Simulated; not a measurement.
Species: Zr XXI. Configuration: [Ar] 3d2 (the NIST ground configuration). Method: scalar-relativistic Kohn-Sham, BLYP, spin-polarised, spherical densities, finite nucleus; open shells are filled with parallel spins first (spin-orbit coupling, left out, can overturn this in heavy ions); Fermi nuclear charge, rms radius 4.2694 fm; computed with a radial shooting solver on a logarithmic mesh with Libxc functionals.

Normalised radial functions P(r) = r R(r), r in bohr:

```
   r/bohr * 3p up, o 3p down, + 3d up (the largest magnitude, 1.72, reaches the edge; | marks zero, & curves that meet)
 0.001257                             &
 0.001759                             &
 0.002442                             &
 0.003417                             &
 0.004743                             &
 0.006637                             +&
 0.009213                             +&
  0.01289                             + &
  0.01804                             +  &
  0.02504                             +    &
  0.03505                             |+      &
  0.04865                             | +         &
  0.06808                             |   +          &
   0.0945                             |      +       &
   0.1322                             |         &  +
   0.1851                          &  |                   +
   0.2569           &                 |                        +
   0.3595  &                          |                         +
    0.499       &                     |                  +
   0.6983                  o*         |        +
   0.9694                          &  | +
    1.356                             &
```

3p up: eigenvalue -959.77 eV, 1 radial node at r = 0.174 bohr, <r> = 0.412 bohr, 90 % of the charge inside 0.613 bohr. 3p down: eigenvalue -953.68 eV, 1 radial node at r = 0.173 bohr, <r> = 0.413 bohr, 90 % of the charge inside 0.615 bohr. 3d up: eigenvalue -833.02 eV, 0 radial nodes, <r> = 0.375 bohr, 90 % of the charge inside 0.580 bohr.

The calculation behind this took 0.13 s of wall time on one thread (processor not recorded).
